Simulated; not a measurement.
CH$_{3}$F$_{2}$GaSe (`C[Se][Ga]([F])[F]`), 8 atoms. The species carries charge 0 and has multiplicity 1. Correlated methods include outer-core shells of Ga, Se, which these sets cover unevenly. Scalar relativity is left out up to krypton. All runs use 4 threads of an Arm Neoverse V1 on a shared host. Correlated methods freeze the cores.

(1) How many basis functions does each run have, and how long does it take? RHF-CCSD(T)/def2-SVP energy; RKS B3LYP-D4/def2-TZVPP energy and forces; RKS PBE0-D4/def2-TZVP frequencies; RKS PBE0-D4/def2-QZVPP energy; RHF-MP2/def2-QZVPP energy; RKS B2PLYP (frozen core)/def2-TZVPP energy; direct RPA on PBE orbitals/def2-TZVPP energy; RKS PBE0-D4/def2-SVP energy; RKS ωB97M-V/def2-QZVPP energy; RKS PBE0-D4/def2-TZVPP energy; RHF-CCSD(T)/def2-TZVPP energy; RKS r2SCANh-D4/def2-TZVPP energy. (An estimate is asked.)

Answers

(1) Computed: Other jobs shared the machine, so times are rough.

| level | job | functions | wall time | peak host memory (GiB) |
| --- | --- | --- | --- | --- |
| RKS PBE0-D4/def2-SVP | energy | 121 | 1.7 s | 0.44 |
| RKS PBE0-D4/def2-TZVPP | energy | 231 | 4.6 s | 0.81 |
| direct RPA on PBE orbitals/def2-TZVPP | energy | 231 | 6 s | 0.54 |
| RKS B3LYP-D4/def2-TZVPP | energy and forces | 231 | 6.5 s | 0.8 |
| RKS B2PLYP (frozen core)/def2-TZVPP | energy | 231 | 7.5 s | 0.66 |
| RKS r2SCANh-D4/def2-TZVPP | energy | 231 | 7.5 s | 0.82 |
| RKS PBE0-D4/def2-QZVPP | energy | 439 | 13 s | 2 |
| RHF-CCSD(T)/def2-SVP | energy | 121 | 17 s | 0.68 |
| RKS ωB97M-V/def2-QZVPP | energy | 439 | 25 s | 2.3 |
| RHF-MP2/def2-QZVPP | energy | 439 | 27 s | 2.5 |
| RKS PBE0-D4/def2-TZVP | frequencies | 207 | 3 min | 0.69 |
| RHF-CCSD(T)/def2-TZVPP | energy | 231 | 5 min | 4.4 |

B3LYP here is the variant with VWN-RPA as its local correlation; programs differ in this.
